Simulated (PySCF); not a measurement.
PySCF job for H₄Ti, SMILES [TiH4-], charge -1, multiplicity 2, PBE0/def2-TZVPD. Coordinates come from a PBE0-D3(BJ)/def2-TZVPD optimisation. This anion may not bind its extra electron, in which case its values depend on the basis. The spin state was assumed, not searched.

```python
import numpy as np
from pyscf import gto, scf, dft, lo
from pyscf.data import radii
from pyscf.prop.polarizability import uks as pol

mol = gto.M(
    atom='''
    Ti    0.00000000   -0.00000000   -0.00000000
    H    -1.00217589    1.00217591   -1.11964067
    H    -1.00217590   -1.00217591    1.11964067
    H     1.00217590    1.00217589    1.11964069
    H     1.00217589   -1.00217588   -1.11964069
    ''',
    basis='def2-TZVPD',
    charge=-1,
    spin=1,
    max_memory=1600,
    verbose=4,
)
mf = dft.UKS(mol, xc='pbe0').density_fit(auxbasis='def2-universal-jkfit')
mf.grids.level = 3
mf.conv_tol = 1e-10
mf.max_cycle = 100
mf.kernel()
fine, coarse = mf.grids, dft.Grids(mol).set(level=1).build(with_non0tab=True)
for _ in range(3):  # follow internal instabilities
    mf.grids = coarse
    mo, _, stable, _ = mf.stability(return_status=True, nroots=4)
    mf.grids = fine
    if stable:
        break
    mf.kernel(mf.make_rdm1(mo, mf.mo_occ))
mf.analyze()

# [left out here: the lines that compute and print the populations, bond orders and multipoles]
```

Log of the run:

```
[...]
MO #32  energy= 0.380160404173851  | 0.379334981984667  occ= 0 | 0
MO #33  energy= 0.384500648293726  | 0.383869613616785  occ= 0 | 0
MO #34  energy= 0.384941151179343  | 0.385329056034413  occ= 0 | 0
MO #35  energy= 0.406428028695512  | 0.408189473290634  occ= 0 | 0
MO #36  energy= 0.409305816101635  | 0.4103981914588    occ= 0 | 0
MO #37  energy= 0.41069927231292   | 0.411190690782756  occ= 0 | 0
MO #38  energy= 0.459071711759629  | 0.466206620693953  occ= 0 | 0
MO #39  energy= 0.467482962902512  | 0.47350236396498   occ= 0 | 0
MO #40  energy= 0.517623695256344  | 0.519754297349992  occ= 0 | 0
MO #41  energy= 0.518841889941442  | 0.52865402761318   occ= 0 | 0
MO #42  energy= 0.52198842017617   | 0.531166587643458  occ= 0 | 0
MO #43  energy= 0.535534508231658  | 0.542075316087532  occ= 0 | 0
MO #44  energy= 0.604326348530178  | 0.605693347108779  occ= 0 | 0
MO #45  energy= 0.656690524333993  | 0.656696318289316  occ= 0 | 0
MO #46  energy= 0.674067899778577  | 0.674370661225411  occ= 0 | 0
MO #47  energy= 0.675941845880169  | 0.674532684565182  occ= 0 | 0
MO #48  energy= 0.763874975512893  | 0.778989718699849  occ= 0 | 0
MO #49  energy= 0.794753510138459  | 0.825432946058413  occ= 0 | 0
MO #50  energy= 0.895310911437822  | 0.908096724257077  occ= 0 | 0
MO #51  energy= 0.900788366488622  | 0.911778600676123  occ= 0 | 0
MO #52  energy= 0.90851806059407   | 0.913152144534572  occ= 0 | 0
MO #53  energy= 1.4555872737914    | 1.4626684541644    occ= 0 | 0
MO #54  energy= 1.46509491631734   | 1.48158737460039   occ= 0 | 0
MO #55  energy= 1.49068406488937   | 1.50422185647361   occ= 0 | 0
MO #56  energy= 1.54485556699553   | 1.55269044352836   occ= 0 | 0
MO #57  energy= 1.54941808070761   | 1.56576434589663   occ= 0 | 0
MO #58  energy= 1.56129666237148   | 1.57490426019082   occ= 0 | 0
MO #59  energy= 1.59270438069172   | 1.59538363677837   occ= 0 | 0
MO #60  energy= 1.61628291451561   | 1.63497946603761   occ= 0 | 0
MO #61  energy= 1.622341054624     | 1.65546228086478   occ= 0 | 0
MO #62  energy= 1.63498870637599   | 1.66655081188601   occ= 0 | 0
MO #63  energy= 1.89744321043226   | 1.89491126277841   occ= 0 | 0
MO #64  energy= 1.89841357186826   | 1.90347213928608   occ= 0 | 0
MO #65  energy= 1.94138278435082   | 1.93916060950151   occ= 0 | 0
MO #66  energy= 1.94838828393094   | 1.95617441370192   occ= 0 | 0
MO #67  energy= 1.97105861015819   | 1.97037797338234   occ= 0 | 0
MO #68  energy= 2.05487563849062   | 2.06747961192184   occ= 0 | 0
MO #69  energy= 2.06520576294021   | 2.07563157313047   occ= 0 | 0
MO #70  energy= 2.08577747113335   | 2.09137810132271   occ= 0 | 0
MO #71  energy= 2.161414540182     | 2.17388107784374   occ= 0 | 0
MO #72  energy= 2.24969706107235   | 2.26888918893305   occ= 0 | 0
MO #73  energy= 2.25171048198076   | 2.28468436578792   occ= 0 | 0
MO #74  energy= 2.26630354269685   | 2.2888047321068    occ= 0 | 0
MO #75  energy= 2.27967976261011   | 2.28888913111674   occ= 0 | 0
MO #76  energy= 2.28045543343927   | 2.33902082354841   occ= 0 | 0
MO #77  energy= 2.47561699242544   | 2.48186076982562   occ= 0 | 0
MO #78  energy= 2.52687087845452   | 2.53264609433592   occ= 0 | 0
MO #79  energy= 2.53299527593061   | 2.53588975147283   occ= 0 | 0
MO #80  energy= 2.60844992725887   | 2.61108022901787   occ= 0 | 0
MO #81  energy= 2.94367557079845   | 2.94604499027733   occ= 0 | 0
MO #82  energy= 3.01825293804933   | 3.02053038096442   occ= 0 | 0
MO #83  energy= 3.04390355641706   | 3.04725094985572   occ= 0 | 0
MO #84  energy= 3.04715282879073   | 3.04966159526464   occ= 0 | 0

To work with the spin densities directly, `use mulliken_meta_spin()` only printing them here.

 ** Mulliken spin pop alpha/beta on meta-lowdin orthogonal AOs **
 ** Mulliken Spin Density (per AO)  **
spin_pop of  0 Ti 1s        0.00000
spin_pop of  0 Ti 2s       -0.00000
spin_pop of  0 Ti 3s        0.00033
spin_pop of  0 Ti 4s        0.01806
spin_pop of  0 Ti 5s        0.00075
spin_pop of  0 Ti 6s       -0.00000
spin_pop of  0 Ti 2px      -0.00000
spin_pop of  0 Ti 2py      -0.00000
spin_pop of  0 Ti 2pz      -0.00000
spin_pop of  0 Ti 3px       0.00001
spin_pop of  0 Ti 3py       0.00006
spin_pop of  0 Ti 3pz       0.00003
spin_pop of  0 Ti 4px       0.00007
spin_pop of  0 Ti 4py       0.00196
spin_pop of  0 Ti 4pz       0.00150
spin_pop of  0 Ti 5px       0.00004
spin_pop of  0 Ti 5py       0.00010
spin_pop of  0 Ti 5pz       0.00014
spin_pop of  0 Ti 6px      -0.00020
spin_pop of  0 Ti 6py      -0.00054
spin_pop of  0 Ti 6pz      -0.00062
spin_pop of  0 Ti 3dxy      0.03577
spin_pop of  0 Ti 3dyz      0.02353
spin_pop of  0 Ti 3dz^2     0.68120
spin_pop of  0 Ti 3dxz      0.04265
spin_pop of  0 Ti 3dx2-y2    0.31497
spin_pop of  0 Ti 4dxy      0.00003
spin_pop of  0 Ti 4dyz      0.00002
spin_pop of  0 Ti 4dz^2     0.00014
spin_pop of  0 Ti 4dxz      0.00003
spin_pop of  0 Ti 4dx2-y2   -0.00013
spin_pop of  0 Ti 5dxy     -0.00001
spin_pop of  0 Ti 5dyz     -0.00002
spin_pop of  0 Ti 5dz^2     0.00057
spin_pop of  0 Ti 5dxz     -0.00002
spin_pop of  0 Ti 5dx2-y2    0.00026
spin_pop of  0 Ti 6dxy     -0.00006
spin_pop of  0 Ti 6dyz     -0.00010
spin_pop of  0 Ti 6dz^2     0.00001
spin_pop of  0 Ti 6dxz     -0.00008
spin_pop of  0 Ti 6dx2-y2    0.00000
spin_pop of  0 Ti 4f-3     -0.00007
spin_pop of  0 Ti 4f-2      0.00001
spin_pop of  0 Ti 4f-1      0.00003
spin_pop of  0 Ti 4f+0     -0.00004
spin_pop of  0 Ti 4f+1     -0.00001
spin_pop of  0 Ti 4f+2      0.00002
spin_pop of  0 Ti 4f+3     -0.00002
spin_pop of  1 H 1s       -0.02982
spin_pop of  1 H 2s       -0.00054
spin_pop of  1 H 3s       -0.00020
spin_pop of  1 H 2px       0.00010
spin_pop of  1 H 2py       0.00020
spin_pop of  1 H 2pz       0.00021
spin_pop of  1 H 3px      -0.00007
spin_pop of  1 H 3py       0.00005
spin_pop of  1 H 3pz       0.00000
spin_pop of  2 H 1s       -0.02987
spin_pop of  2 H 2s       -0.00055
spin_pop of  2 H 3s       -0.00020
spin_pop of  2 H 2px       0.00010
spin_pop of  2 H 2py       0.00019
spin_pop of  2 H 2pz       0.00021
spin_pop of  2 H 3px      -0.00007
spin_pop of  2 H 3py       0.00005
spin_pop of  2 H 3pz      -0.00000
spin_pop of  3 H 1s       -0.02984
spin_pop of  3 H 2s       -0.00055
spin_pop of  3 H 3s       -0.00020
spin_pop of  3 H 2px       0.00010
spin_pop of  3 H 2py       0.00019
spin_pop of  3 H 2pz       0.00021
spin_pop of  3 H 3px      -0.00007
spin_pop of  3 H 3py       0.00005
spin_pop of  3 H 3pz      -0.00000
spin_pop of  4 H 1s       -0.02983
spin_pop of  4 H 2s       -0.00054
spin_pop of  4 H 3s       -0.00020
spin_pop of  4 H 2px       0.00010
spin_pop of  4 H 2py       0.00020
spin_pop of  4 H 2pz       0.00021
spin_pop of  4 H 3px      -0.00007
spin_pop of  4 H 3py       0.00005
spin_pop of  4 H 3pz       0.00000
 ** Mulliken Spin Density (per atom)  **
spin density of  0 Ti =      1.12039
spin density of  1 H =     -0.03007
spin density of  2 H =     -0.03014
spin density of  3 H =     -0.03011
spin density of  4 H =     -0.03007
 ** Mulliken pop alpha/beta on meta-lowdin orthogonal AOs **
 ** Mulliken pop       alpha | beta **
pop of  0 Ti 1s        1.00000 | 1.00000
pop of  0 Ti 2s        0.99993 | 0.99993
pop of  0 Ti 3s        0.99993 | 0.99959
pop of  0 Ti 4s        0.42847 | 0.41040
pop of  0 Ti 5s        0.00131 | 0.00056
pop of  0 Ti 6s        0.00006 | 0.00006
pop of  0 Ti 2px       0.99998 | 0.99998
pop of  0 Ti 2py       0.99998 | 0.99999
pop of  0 Ti 2pz       0.99998 | 0.99999
pop of  0 Ti 3px       0.99988 | 0.99987
pop of  0 Ti 3py       0.99986 | 0.99981
pop of  0 Ti 3pz       0.99985 | 0.99981
pop of  0 Ti 4px       0.01457 | 0.01450
pop of  0 Ti 4py       0.01226 | 0.01030
pop of  0 Ti 4pz       0.01286 | 0.01136
pop of  0 Ti 5px       0.00015 | 0.00011
pop of  0 Ti 5py       0.00016 | 0.00006
pop of  0 Ti 5pz       0.00021 | 0.00007
pop of  0 Ti 6px       0.00177 | 0.00196
pop of  0 Ti 6py       0.00123 | 0.00176
pop of  0 Ti 6pz       0.00184 | 0.00246
pop of  0 Ti 3dxy      0.21209 | 0.17632
pop of  0 Ti 3dyz      0.20469 | 0.18115
pop of  0 Ti 3dz^2     0.68216 | 0.00096
pop of  0 Ti 3dxz      0.27013 | 0.22748
pop of  0 Ti 3dx2-y2    0.31536 | 0.00039
pop of  0 Ti 4dxy      0.00007 | 0.00004
pop of  0 Ti 4dyz      0.00004 | 0.00002
pop of  0 Ti 4dz^2     0.00015 | 0.00001
pop of  0 Ti 4dxz      0.00003 | 0.00000
pop of  0 Ti 4dx2-y2    0.00007 | 0.00019
pop of  0 Ti 5dxy      0.00001 | 0.00002
pop of  0 Ti 5dyz      0.00002 | 0.00004
pop of  0 Ti 5dz^2     0.00058 | 0.00001
pop of  0 Ti 5dxz      0.00001 | 0.00004
pop of  0 Ti 5dx2-y2    0.00026 | 0.00000
pop of  0 Ti 6dxy      0.00050 | 0.00056
pop of  0 Ti 6dyz      0.00073 | 0.00083
pop of  0 Ti 6dz^2     0.00002 | 0.00001
pop of  0 Ti 6dxz      0.00051 | 0.00059
pop of  0 Ti 6dx2-y2    0.00001 | 0.00000
pop of  0 Ti 4f-3      0.00000 | 0.00008
pop of  0 Ti 4f-2      0.00030 | 0.00029
pop of  0 Ti 4f-1      0.00004 | 0.00001
pop of  0 Ti 4f+0      0.00001 | 0.00005
pop of  0 Ti 4f+1      0.00000 | 0.00001
pop of  0 Ti 4f+2      0.00003 | 0.00001
pop of  0 Ti 4f+3      0.00000 | 0.00002
pop of  1 H 1s        0.69480 | 0.72462
pop of  1 H 2s        0.00722 | 0.00776
pop of  1 H 3s        0.00206 | 0.00226
pop of  1 H 2px       0.00052 | 0.00042
pop of  1 H 2py       0.00072 | 0.00052
pop of  1 H 2pz       0.00084 | 0.00063
pop of  1 H 3px       0.00129 | 0.00135
pop of  1 H 3py       0.00105 | 0.00100
pop of  1 H 3pz       0.00097 | 0.00097
pop of  2 H 1s        0.69481 | 0.72468
pop of  2 H 2s        0.00721 | 0.00776
pop of  2 H 3s        0.00206 | 0.00226
pop of  2 H 2px       0.00052 | 0.00042
pop of  2 H 2py       0.00072 | 0.00052
pop of  2 H 2pz       0.00084 | 0.00063
pop of  2 H 3px       0.00129 | 0.00136
pop of  2 H 3py       0.00105 | 0.00100
pop of  2 H 3pz       0.00097 | 0.00097
pop of  3 H 1s        0.69489 | 0.72472
pop of  3 H 2s        0.00721 | 0.00775
pop of  3 H 3s        0.00206 | 0.00226
pop of  3 H 2px       0.00052 | 0.00042
pop of  3 H 2py       0.00071 | 0.00052
pop of  3 H 2pz       0.00084 | 0.00063
pop of  3 H 3px       0.00129 | 0.00135
pop of  3 H 3py       0.00105 | 0.00100
pop of  3 H 3pz       0.00097 | 0.00097
pop of  4 H 1s        0.69479 | 0.72462
pop of  4 H 2s        0.00722 | 0.00776
pop of  4 H 3s        0.00206 | 0.00226
pop of  4 H 2px       0.00052 | 0.00042
pop of  4 H 2py       0.00072 | 0.00052
pop of  4 H 2pz       0.00084 | 0.00063
pop of  4 H 3px       0.00129 | 0.00136
pop of  4 H 3py       0.00105 | 0.00100
pop of  4 H 3pz       0.00097 | 0.00097
In total            14.00000 | 13.00000
 [note: PySCF takes these on meta-Lowdin orbitals]
 ** Mulliken atomic charges   ( Nelec_alpha | Nelec_beta ) **
charge of  0Ti =      0.79617  (    11.16211     10.04172 )
charge of  1H =     -0.44900  (     0.70947      0.73953 )
charge of  2H =     -0.44903  (     0.70945      0.73958 )
charge of  3H =     -0.44915  (     0.70952      0.73963 )
charge of  4H =     -0.44899  (     0.70946      0.73953 )

WARN: System has nonzero charge -1; the dipole moment is origin-dependent.
Location of origin: [0. 0. 0.]

Dipole moment(X, Y, Z, Debye): -0.00099,  0.00118,  0.00827
Mulliken charges [-0.4922 -0.1268 -0.127  -0.1272 -0.1268] spin [ 1.1933 -0.0484 -0.0483 -0.0481 -0.0485]
lowdin charges [-0.0141 -0.2465 -0.2464 -0.2465 -0.2465] spin [ 1.0503 -0.0125 -0.0127 -0.0127 -0.0124]
meta_lowdin charges [ 0.7962 -0.449  -0.449  -0.4492 -0.449 ] spin [ 1.1204 -0.0301 -0.0301 -0.0301 -0.0301]
bond order Ti1-H2: Mayer 0.952, Wiberg (Lowdin) 1.039
bond order Ti1-H3: Mayer 0.952, Wiberg (Lowdin) 1.039
bond order Ti1-H4: Mayer 0.952, Wiberg (Lowdin) 1.039
bond order Ti1-H5: Mayer 0.952, Wiberg (Lowdin) 1.039
dipole / D [-0.001   0.0012  0.0083] traceless quadrupole (Buckingham) / D A [[ 1.2584e+00  9.1000e-03  2.6000e-03]
 [ 9.1000e-03  8.8900e-01  3.0000e-04]
 [ 2.6000e-03  3.0000e-04 -2.1474e+00]]
ESP charges [ 0.7461 -0.4368 -0.4362 -0.4362 -0.4369]
Isotropic polarizability 69.3318439335
Polarizability anisotropy 7.23291450092
```

SCF convergence was not reached in 100 cycles, so the printed values belong to an unconverged density. That density also breaks the D2d symmetry of the geometry: the unpaired electron is a mix of 3dz² and 3dx²−y², and the xx and yy quadrupole components, equal in D2d, are 1.26 and 0.89 D Å.
